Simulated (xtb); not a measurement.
xtb input:

```bash
xtb mol.xyz --gfn 2 --sp --chrg 0 --uhf 1
```
mol.xyz:
```
17

C      2.87429158    -0.09777124    -0.01762495
C      1.55537185     0.14536893    -0.76216808
C      0.54118306     0.82024351     0.05729378
C     -0.63078803     0.61580104     0.59996590
C     -1.45485384    -0.64998523     0.47511705
C     -2.79848975    -0.39985671    -0.21277309
H      2.71181115    -0.72370971     0.86076203
H      3.59649693    -0.59577657    -0.66666423
H      3.30791042     0.84499405     0.31804702
H      1.74977805     0.73746961    -1.66241771
H      1.15162194    -0.81637549    -1.11550110
H     -1.09239636     1.41162060     1.18493130
H     -1.63140288    -1.05367150     1.47763384
H     -0.89003281    -1.40716125    -0.07229168
H     -3.37945431     0.35213461     0.32568793
H     -2.65123060    -0.03787354    -1.23178088
H     -3.39339088    -1.31445265    -0.25727010
```

Q: What final total energy does it print?

A: -18.33650 Eh (GFN2-xTB).
